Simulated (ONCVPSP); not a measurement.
copper (Cu) ONCV: all-electron and pseudo phase curves

```json
{
  "Element": "copper",
  "Generator": "ONCVPSP 4.0.1",
  "Type": "optimised norm-conserving Vanderbilt (ONCV)",
  "Functional": "LDA (Perdew-Zunger)",
  "Relativity": "scalar-relativistic",
  "Frozen core": "[Ne]",
  "Valence charge": "19",
  "Reference configuration": "3s2 3p6 3d10 (charge +1)",
  "Partial waves": "3s: rc 1.00 bohr, ncon 3, nbas 8, qcut 15.1 1/bohr, 2 projectors, debl 3 Ha; 3p: rc 0.70 bohr, ncon 3, nbas 7, qcut 12.9 1/bohr, 1 projector; 3d: rc 1.25 bohr, ncon 3, nbas 8, qcut 10.4 1/bohr, 2 projectors, debl 0.6 Ha",
  "Local potential": "polynomial inside 0.65 bohr (lpopt 5, dvloc0 6 Ha)",
  "Core correction": "Teter function, fcfact 1.75, rcfact 1.2"
}
```

In the s channel the program set the typed energies aside and used -4.514, 0.250 Ha.

The phase is arctan(r·R′/R) of the radial function R(r), unwrapped; energies in Ha, scanned from -6 to 5 Ha. A pole is an energy at which the radial function vanishes at the test radius. The pseudo phase is shifted by a multiple of π to meet the all-electron one at the reference energy, and phase errors are pseudo minus all-electron; the curves can meet again beyond the range given. Levels narrower than the energy grid can be missing from the lists of poles.

```tsv
channel	radius (bohr)	reference energy (Ha)	poles, all-electron	poles, pseudo	unbroken range about the reference energy with phases within 0.05 rad	phase error 1 Ha above the reference energy (rad)
s	1.01	-4.51	-2.48	-2.48	the whole range	-0.000
p	0.71	-2.97	none	none	the whole range	-0.000
d	1.27	-0.51	0.43	0.43	the whole range	-0.000
```

Phases in the p channel:

| E (Ha) | all-electron | pseudo |
| --- | --- | --- |
| -5.96 | -0.264 | -0.272 |
| -5.40 | -0.434 | -0.439 |
| -4.84 | -0.589 | -0.592 |
| -4.28 | -0.727 | -0.728 |
| -3.72 | -0.844 | -0.845 |
| -3.16 | -0.944 | -0.944 |
| -2.60 | -1.028 | -1.028 |
| -2.04 | -1.100 | -1.100 |
| -1.48 | -1.160 | -1.161 |
| -0.92 | -1.212 | -1.214 |
| -0.36 | -1.257 | -1.259 |
| 0.20 | -1.297 | -1.299 |
| 0.76 | -1.331 | -1.335 |
| 1.32 | -1.362 | -1.366 |
| 1.88 | -1.390 | -1.395 |
| 2.44 | -1.415 | -1.421 |
| 3.00 | -1.437 | -1.444 |
| 3.56 | -1.458 | -1.466 |
| 4.12 | -1.477 | -1.487 |
| 4.68 | -1.495 | -1.506 |

Timing: the ONCVPSP run behind this took 2.8 s on one thread (processor not recorded).
